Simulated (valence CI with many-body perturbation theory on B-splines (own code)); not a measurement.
## E1 line list for Cn⁸⁺

Computed by valence CI with perturbative core correlation (CI+MBPT): four valence electrons over a frozen Dirac-Fock core [Rn] 5f14, a basis of 7 s, 7 p, 8 d, 6 f, 4 g, 1 h functions for each j, with the one-electron correlation potential Σ1, the two-electron term Σ2, the three-electron term Σ3, Breit, model QED; selected CI, second order for the rest, scaled by the run's own slope (own B-spline code, finite nucleus).

No measured levels were compared; by estimate terms of the open shell hold to 2 to 4 % of their energy, and close levels can change places; different configurations can be misplaced against each other by 1,000 to 8,000 cm⁻¹. The list stops below the first excitations out of the core. The start configuration was taken from a lighter ion of the sequence.

Lines 351 to 400 of 503 in falling wavelength, among levels below 37.873 eV, chosen from the strongest by gf and those to the six lowest levels. Wavelengths and rates use the calculated energies, so an error of 2000 cm⁻¹ moves a line at 60.96 nm by 1.2 % and its rate by three times that or more. Electric multipoles are in the length gauge, E1 and E2 with the static RPA response of the core. Weak lines are less certain than strong ones. Lines between different terms over intervals too small for the method are left out, as are lines whose strength nearly cancels. The highest levels of a list are the least certain.

Levels are named by their leading jj configuration (3d3/2^4 stands for four electrons in 3d with j = 3/2), which in mixed levels can hold well under half, so a name can repeat and another be missing. Letters in brackets count levels of one name in rising energy.

```
λ vac (nm)                          Upper                      Lower   A (s⁻¹)  log gf  Branch %
     60.96  (6d3/2^2 6d5/2 7p1/2) J=3 [c]           (6d3/2^3 7s) J=2  1.59e+07   -2.21       0.2
     60.86            (6d3/2^3 7p1/2) J=1  (6d3/2^2 6d5/2^2) J=2 [a]  3.83e+07   -2.19       0.4
     60.79  (6d3/2^2 6d5/2 7p1/2) J=3 [b]  (6d3/2^2 6d5/2^2) J=2 [d]  1.45e+06   -3.25       0.0
     60.65  (6d3/2^2 6d5/2 7p1/2) J=2 [c]    (6d3/2 6d5/2^3) J=3 [b]  1.04e+07   -2.54       0.1
     60.29            (6d3/2^3 7p1/2) J=1  (6d3/2^2 6d5/2^2) J=0 [a]  1.01e+07   -2.78       0.1
     60.22  (6d3/2^2 6d5/2 7p1/2) J=4 [b]    (6d3/2 6d5/2^3) J=4 [a]  2.14e+07   -1.98       0.2
     59.94      (6d3/2 6d5/2^2 7p1/2) J=5    (6d3/2 6d5/2^3) J=4 [b]  1.89e+07   -1.95       0.3
     59.93  (6d3/2^2 6d5/2 7p1/2) J=4 [a]  (6d3/2^2 6d5/2^2) J=4 [c]  2.12e+06   -2.99       0.1
     59.93  (6d3/2^2 6d5/2 7p1/2) J=3 [c]    (6d3/2 6d5/2^3) J=3 [b]  1.78e+07   -2.17       0.2
     59.92  (6d3/2^2 6d5/2 7p1/2) J=4 [b]    (6d3/2 6d5/2^3) J=3 [a]  3.65e+05   -3.75       0.0
     59.87  (6d3/2^2 6d5/2 7p1/2) J=1 [a]  (6d3/2^2 6d5/2^2) J=2 [c]  6.03e+07   -2.01       1.3
     59.71  (6d3/2^2 6d5/2 7p1/2) J=2 [c]    (6d3/2 6d5/2^3) J=2 [a]  9.26e+06   -2.61       0.1
     59.46  (6d3/2^2 6d5/2 7p1/2) J=2 [c]           (6d3/2^3 7s) J=1  3.72e+06   -3.01       0.0
     59.35      (6d3/2^2 6d5/2 7p1/2) J=5  (6d3/2^2 6d5/2^2) J=4 [c]  5.17e+07   -1.52       1.6
     59.01  (6d3/2^2 6d5/2 7p1/2) J=3 [c]    (6d3/2 6d5/2^3) J=2 [a]  3.14e+07   -1.94       0.3
     58.50      (6d3/2 6d5/2^2 7p1/2) J=0    (6d3/2 6d5/2^3) J=1 [b]  5.72e+06   -3.53       0.1
     57.64  (6d3/2^2 6d5/2 7p1/2) J=3 [a]  (6d3/2^2 6d5/2^2) J=4 [b]  1.95e+07   -2.17       0.5
     57.63      (6d3/2 6d5/2^2 7p1/2) J=3           (6d3/2^3 7s) J=2  7.49e+06   -2.58       0.1
     57.58  (6d3/2^2 6d5/2 7p1/2) J=2 [b]  (6d3/2^2 6d5/2^2) J=2 [c]  2.76e+07   -2.16       0.3
     57.49  (6d3/2^2 6d5/2 7p1/2) J=3 [b]  (6d3/2^2 6d5/2^2) J=4 [c]  1.30e+07   -2.35       0.1
     57.40  (6d3/2^2 6d5/2 7p1/2) J=2 [a]  (6d3/2^2 6d5/2^2) J=3 [b]  3.81e+07   -2.03       0.8
     57.36  (6d3/2^2 6d5/2 7p1/2) J=3 [a]  (6d3/2^2 6d5/2^2) J=3 [b]  1.92e+07   -2.18       0.5
     57.32  (6d3/2^2 6d5/2 7p1/2) J=2 [a]  (6d3/2^2 6d5/2^2) J=2 [b]  4.20e+06   -2.99       0.1
     56.80      (6d3/2 6d5/2^2 7p1/2) J=4    (6d3/2 6d5/2^3) J=3 [b]  2.47e+06   -2.97       0.0
     56.71      (6d3/2 6d5/2^2 7p1/2) J=3    (6d3/2 6d5/2^3) J=3 [b]  3.61e+06   -2.91       0.0
     56.38  (6d3/2^2 6d5/2 7p1/2) J=4 [b]  (6d3/2^2 6d5/2^2) J=4 [c]  1.65e+07   -2.15       0.1
     56.16  (6d3/2^2 6d5/2 7p1/2) J=3 [b]  (6d3/2^2 6d5/2^2) J=2 [c]  3.05e+06   -3.00       0.0
     55.94  (6d3/2^2 6d5/2 7p1/2) J=1 [a]  (6d3/2^2 6d5/2^2) J=2 [b]  2.24e+06   -3.50       0.0
     55.93            (6d3/2^3 7p1/2) J=2        (6d3/2^3 6d5/2) J=3  1.29e+07   -2.52       0.8
     55.89      (6d3/2 6d5/2^2 7p1/2) J=3    (6d3/2 6d5/2^3) J=2 [a]  9.51e+05   -3.51       0.0
     55.78  (6d3/2^2 6d5/2 7p1/2) J=2 [c]    (6d3/2 6d5/2^3) J=3 [a]  1.24e+06   -3.54       0.0
     55.49  (6d3/2^2 6d5/2 7p1/2) J=2 [a]      (6d3/2^2 6d5/2^2) J=1  4.83e+07   -1.95       1.0
     55.45  (6d3/2^2 6d5/2 7p1/2) J=2 [c]  (6d3/2^2 6d5/2^2) J=2 [d]  5.69e+07   -1.88       0.5
     55.42  (6d3/2^2 6d5/2 7p1/2) J=3 [c]    (6d3/2 6d5/2^3) J=4 [a]  1.64e+06   -3.28       0.0
     55.17  (6d3/2^2 6d5/2 7p1/2) J=3 [c]    (6d3/2 6d5/2^3) J=3 [a]  3.03e+07   -2.01       0.3
     55.05  (6d3/2^2 6d5/2 7p1/2) J=4 [a]  (6d3/2^2 6d5/2^2) J=4 [b]  8.63e+06   -2.45       0.2
     54.85  (6d3/2^2 6d5/2 7p1/2) J=3 [c]  (6d3/2^2 6d5/2^2) J=2 [d]  5.80e+07   -1.74       0.6
     54.79  (6d3/2^2 6d5/2 7p1/2) J=4 [a]  (6d3/2^2 6d5/2^2) J=3 [b]  3.40e+06   -2.86       0.1
     54.63            (6d3/2^3 7p1/2) J=2        (6d3/2^3 6d5/2) J=2  2.61e+05   -4.23       0.0
     54.56      (6d3/2^2 6d5/2 7p1/2) J=5  (6d3/2^2 6d5/2^2) J=4 [b]  4.06e+07   -1.70       1.2
     54.19  (6d3/2^2 6d5/2 7p1/2) J=1 [a]      (6d3/2^2 6d5/2^2) J=1  7.33e+07   -2.01       1.6
     53.94  (6d3/2^2 6d5/2 7p1/2) J=2 [b]  (6d3/2^2 6d5/2^2) J=2 [b]  2.50e+07   -2.26       0.2
     53.89      (6d3/2 6d5/2^2 7p1/2) J=0           (6d3/2^3 7s) J=1  6.17e+07   -2.57       0.8
     53.77  (6d3/2^2 6d5/2 7p1/2) J=2 [a]  (6d3/2^2 6d5/2^2) J=3 [a]  7.18e+06   -2.81       0.2
     53.73  (6d3/2^2 6d5/2 7p1/2) J=3 [a]  (6d3/2^2 6d5/2^2) J=3 [a]  1.39e+07   -2.37       0.4
     53.55      (6d3/2^2 6d5/2 7p1/2) J=0      (6d3/2^2 6d5/2^2) J=1  3.79e+06   -3.79       0.1
     53.45      (6d3/2^2 6d5/2 7p1/2) J=5      (6d3/2^2 6d5/2^2) J=6  1.58e+07   -2.13       0.5
     53.37  (6d3/2^2 6d5/2 7p1/2) J=3 [a]  (6d3/2^2 6d5/2^2) J=4 [a]  2.06e+07   -2.21       0.6
     53.31      (6d3/2 6d5/2^2 7p1/2) J=5        (6d3/2 6d5/2^3) J=6  2.11e+07   -2.00       0.3
     52.95  (6d3/2^2 6d5/2 7p1/2) J=2 [a]  (6d3/2^2 6d5/2^2) J=2 [a]  2.37e+07   -2.30       0.5
```

**Question.** How does gf follow from A for the line at 59.71 nm?

**Answer.** gf = 1.4992 × (2J+1)_upper × A / σ², with σ = 167470 cm⁻¹ and 2J+1 = 5: gf = 0.00248.

Timing: the calculation behind this took 3.5 min of wall time on one thread of Intel Xeon at 2.3 GHz. The host was shared with other jobs, which can slow a run.
